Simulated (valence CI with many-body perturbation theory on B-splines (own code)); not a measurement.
Values are calculated unless marked as measured or tabulated.
**Level structure of Pa XIX**

Method: relativistic CI+MBPT: five valence electrons over a frozen Dirac-Fock core [Xe] 4f14, radial functions for each j: 7 s, 7 p, 8 d, 6 f, 4 g, 1 h, with the one-electron correlation potential Σ1 (screened to all orders), the two-electron term Σ2, the three-electron term Σ3, Breit, model QED; selected single and double excitations, second order for the rest (own B-spline code, finite nucleus).

No measured spectrum was set against this ion. As an estimate, terms of the open shell hold to 2 to 4 % of their energy, and close levels can change places. Among the levels kept, up to 280 cm⁻¹ of a level comes from second order outside the variational space, and about a tenth of that is noise between levels of different J, which matters for small intervals. The list stops below the first excitations out of the core. Only levels of the ground parity were solved; by the run's estimate the other parity begins above the list, which can be wrong where configurations are misplaced.

Levels 1 to 37 of 37, with energies above the lowest level, (5d3/2^4 5d5/2) J=5/2. "Leading %" is the weight of the configuration and term that name the level; weights of strongly mixed levels are sums over their largest components and can fall short. In the jj column 3d3/2^4 stands for four electrons in 3d with j = 3/2.

```csv
No.,Configuration,Term,J,E (cm⁻¹),Leading %,Leading jj,g,Second component
1,5d5,4P,5/2,0,28,5d3/2^4 5d5/2 (90 %),1.393,20 % 5d5 2D
2,5d5,6S,5/2,51311,39,5d3/2^3 5d5/2^2 (84 %),1.332,22 % 5d5 2F
3,5d5,4G,7/2,71765,36,5d3/2^3 5d5/2^2 (98 %),1.165,22 % 5d5 4D
4,5d5,4D,3/2,73866,42,5d3/2^3 5d5/2^2 (97 %),1.201,30 % 5d5 4P
5,5d5,2H,11/2,76487,40,5d3/2^3 5d5/2^2 (97 %),1.123,38 % 5d5 4G
6,5d5,4G,9/2,82451,35,5d3/2^3 5d5/2^2 (94 %),1.148,26 % 5d5 2G
7,5d5,4D,5/2,86337,33,5d3/2^3 5d5/2^2 (88 %),1.140,24 % 5d5 2D
8,5d5,4P,1/2,90042,47,5d3/2^3 5d5/2^2 (86 %),1.799,25 % 5d5 2S
9,5d5,2F,7/2,95203,39,5d3/2^3 5d5/2^2 (95 %),1.087,30 % 5d5 2G
10,5d5,2D,3/2,117850,55,5d3/2^3 5d5/2^2 (81 %),0.785,24 % 5d5 4F
11,5d5,2D,5/2,123290,31,5d3/2^2 5d5/2^3 (82 %),1.271,26 % 5d5 6S
12,5d5,4D,7/2,135360,52,5d3/2^2 5d5/2^3 (97 %),1.220,38 % 5d5 4G
13,5d5,2I,11/2,138710,52,5d3/2^2 5d5/2^3 (97 %),1.086,46 % 5d5 4G
14,5d5,4G,9/2,141200,56,5d3/2^2 5d5/2^3 (94 %),1.149,38 % 5d5 2G
15,5d5,4D,1/2,144760,75,5d3/2^2 5d5/2^3 (96 %),0.553,15 % 5d5 2S
16,5d5,2I,13/2,148900,99,5d3/2^2 5d5/2^3 (99 %),1.075,
17,5d5,4P,3/2,149210,53,5d3/2^2 5d5/2^3 (95 %),1.190,33 % 5d5 4F
18,5d5,2F,5/2,151040,42,5d3/2^2 5d5/2^3 (94 %),1.017,29 % 5d5 4D
19,5d5,2H,9/2,161880,51,5d3/2^2 5d5/2^3 (99 %),1.111,47 % 5d5 4F
20,5d5,2G,7/2,164350,61,5d3/2^2 5d5/2^3 (98 %),0.992,35 % 5d5 2F
21,5d5,4F,5/2,166230,62,5d3/2^2 5d5/2^3 (96 %),1.048,24 % 5d5 2D
22,5d5,2D,3/2,169270,87,5d3/2^2 5d5/2^3 (81 %),0.848,7 % 5d5 4D
23,5d5,4P,1/2,176630,38,5d3/2^2 5d5/2^3 (76 %),1.805,33 % 5d5 2P
24,5d5,2G,7/2,178060,44,5d3/2^2 5d5/2^3 (93 %),1.047,37 % 5d5 2F
25,5d5,2G,9/2,191040,74,5d3/2^2 5d5/2^3 (94 %),1.106,14 % 5d5 2H
26,5d5,4P,5/2,206880,34,5d3/2 5d5/2^4 (84 %),1.274,20 % 5d5 2F
27,5d5,2P,3/2,213720,72,5d3/2^2 5d5/2^3 (95 %),1.188,26 % 5d5 2D
28,5d5,2D,5/2,219030,66,5d3/2^2 5d5/2^3 (76 %),1.132,22 % 5d5 2F
29,5d5,2F,7/2,222080,30,5d3/2 5d5/2^4 (98 %),1.193,30 % 5d5 4F
30,5d5,2D,3/2,227080,32,5d3/2 5d5/2^4 (94 %),0.970,28 % 5d5 4D
31,5d5,2H,11/2,227300,58,5d3/2 5d5/2^4 (98 %),1.073,26 % 5d5 2I
32,5d5,2G,9/2,237570,60,5d3/2 5d5/2^4 (93 %),1.116,16 % 5d5 2H
33,5d5,2D,5/2,244540,65,5d3/2 5d5/2^4 (82 %),1.115,22 % 5d5 2F
34,5d5,2G,7/2,248880,57,5d3/2 5d5/2^4 (94 %),1.001,32 % 5d5 2F
35,5d5,2P,1/2,261860,59,5d3/2 5d5/2^4 (85 %),1.174,31 % 5d5 2S
36,5d5,2D,3/2,287220,75,5d3/2 5d5/2^4 (92 %),0.874,17 % 5d5 2P
37,5d5,2D,5/2,309610,46,5d5/2^5 (90 %),1.154,22 % 5d5 2F
```

The ionisation energy to 5d4 3P_0 of the next ion comes out as 423.73 eV (NIST: 423 ± 3 eV (theoretical)). All 37 levels together are meant to be complete up to 588350 cm⁻¹.

Run time: the run behind this needed 7.1 min of wall time on one thread of Arm Neoverse V2. The host was shared with other jobs, which can slow a run.
